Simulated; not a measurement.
Reactions of `O[CH2][SnH]([F])[Cl]`.

Isolated molecules relaxed with PBE0-D4/def2-TZVP; ΔE leaves out vibrations. CBS: MP2 limit from def2 TZ/QZ plus the TZ coupled-cluster correction, frozen cores. This one scheme is used for every species, atoms too. Open shells (•) are unrestricted, without spin–orbit coupling. Spin–orbit coupling would lower the free atoms: a little for C, Cl, F, O; strongly for Sn. def2 core potentials past Kr. For As, Br, Sn outer-core shells are correlated without core-valence functions, so the limit isn't a true one: a few kJ/mol of doubt a bond, and 10 to 20 or more in all where bonds break to atoms. Scalar relativity is left out up to krypton. Each species was taken in one conformer, which may not be the lowest. Close contacts that the SMILES don't draw, and that count in the energies: O···B 1.68 Å in `BCO`.

```json
{"reaction": "`O[CH2][SnH]([F])[Cl]` → `[F][Sn][Cl]` + CH₃OH", "MP2/CBS(def2) (kJ/mol)": "-71"}
{"reaction": "`O[CH2][SnH]([F])[Cl]` → C• + Cl• + F• + 4 H• + O• + Sn•", "MP2/CBS(def2) (kJ/mol)": "3058"}
{"reaction": "`O[CH2][SnH]([F])[Cl]` + `B[AsH]N` → `[NH2][SnH]([F])[Cl]` + `B[AsH]CO`", "MP2/CBS(def2) (kJ/mol)": "-46"}
{"reaction": "`O[CH2][SnH]([F])[Cl]` → `C[O][SnH]([F])[Cl]`", "MP2/CBS(def2) (kJ/mol)": "-49"}
{"reaction": "`O[CH2][SnH]([F])[Cl]` + `BBr` → `[F][SnH]([Cl])[Br]` + `BCO`", "MP2/CBS(def2) (kJ/mol)": "-34"}
{"reaction": "`O[CH2][SnH]([F])[Cl]` + `CCNCN` → `C[CH2][SnH]([F])[Cl]` + `NCNCO`", "MP2/CBS(def2) (kJ/mol)": "-59"}
{"reaction": "`O[CH2][SnH]([F])[Cl]` + H₂S → `[F][SnH]([SH])[Cl]` + CH₃OH", "MP2/CBS(def2) (kJ/mol)": "-86"}
{"reaction": "`O[CH2][SnH]([F])[Cl]` + H₂ → `O[CH2][SnH2][Cl]` + H–F", "MP2/CBS(def2) (kJ/mol)": "48"}
{"reaction": "`O[CH2][SnH]([F])[Cl]` + SiH₄ → `[F][SnH]([SiH3])[Cl]` + CH₃OH", "MP2/CBS(def2) (kJ/mol)": "-51"}
{"reaction": "`O[CH2][SnH]([F])[Cl]` + `C1CCOC1` → `O[CH2][SnH2][Cl]` + `FC1CCOC1`", "MP2/CBS(def2) (kJ/mol)": "144"}
```

Q: Give the CCSD(T)/CBS values in the same order. (Estimate.)

A: the program gave: -65, 2996, -42, -49, -31, -55, -82, 45, -52, 134 kJ/mol.

Largest T1 diagnostic: 0.016, for `[F][Sn][Cl]`.

Wall-clock times of runs on species here (2 to 15 atoms): PBE0-D4/def2-TZVP relaxation (22 runs), 0.15 to 83 s each on 2 to 4 threads, plus one NVIDIA H100 GPU for one of the runs; PBE0-D4/def2-TZVP vibrational analysis (17 runs), 0.15 s to 4.8 min each on 2 to 4 threads. They ran on various AMD EPYC and Arm Neoverse processors (where recorded). Some hosts and some GPUs were shared, so the times are rough. The program was a development build.
